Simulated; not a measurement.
[Mn(H2O)(CN)5]- (C₅H₂MnN₅O⁻). Charge -1, multiplicity 2. Geometry PBE-D4/def2-SVP; atoms count from 1.

```xyz
14

Mn   -0.229    0.004   -0.172
O     1.865   -0.271    0.285
H     1.766   -0.900    1.035
H     2.032    0.593    0.722
C    -2.072    0.279   -0.425
N    -3.234    0.454   -0.576
C    -0.206   -1.662   -1.184
N    -0.146   -2.683   -1.780
C    -0.016    1.630    0.937
N     0.291    2.553    1.610
C     0.273    1.035   -1.750
N     0.625    1.659   -2.692
C    -0.490   -1.030    1.495
N    -0.459   -1.661    2.495
```

The charge -1 doublet is spin-contaminated (final ⟨S²⟩ up to 1.78, 0.75 for a pure state). At PBE0-D4/def2-TZVP a quartet of charge -1 lies 1.20 eV below the doublet, each at its own geometry.

Q: Estimate the Mulliken populations from the PBE0/def2-TZVP orbitals of the program.

A: 
```
atom  charge (e)  spin (α − β)  d electrons
 Mn1        0.42          1.14         5.15
  O2       -0.48         -0.01            –
  H3        0.37          0.00            –
  H4        0.37          0.00            –
  C5       -0.25         -0.20            –
  N6       -0.10          0.25            –
  C7       -0.23         -0.04            –
  N8       -0.09         -0.01            –
  C9       -0.26         -0.03            –
 N10       -0.09         -0.01            –
 C11       -0.23         -0.04            –
 N12       -0.09         -0.01            –
 C13       -0.26         -0.03            –
 N14       -0.09         -0.01            –
```
Mulliken values depend strongly on the basis.

Q: Where does the spin sit?

A: Summed by element: Mn 1.14, O -0.01, H 0.00, C -0.34, N 0.20, of 1 unpaired in all. Largest on single atoms: Mn1 1.14, N6 0.25, C5 -0.20.

Q: And the Mayer bond orders between heavy atoms (over 0.3)?

A: Mn1–O2 0.38 (2.16 Å); Mn1–C5 0.91 (1.88 Å); Mn1–C7 0.83 (1.95 Å); Mn1–C9 0.81 (1.98 Å); Mn1–C11 0.83 (1.95 Å); Mn1–C13 0.81 (1.98 Å); C5–N6 2.88 (1.18 Å); C7–N8 2.90 (1.18 Å); C9–N10 2.93 (1.18 Å); C11–N12 2.90 (1.18 Å); C13–N14 2.93 (1.18 Å).
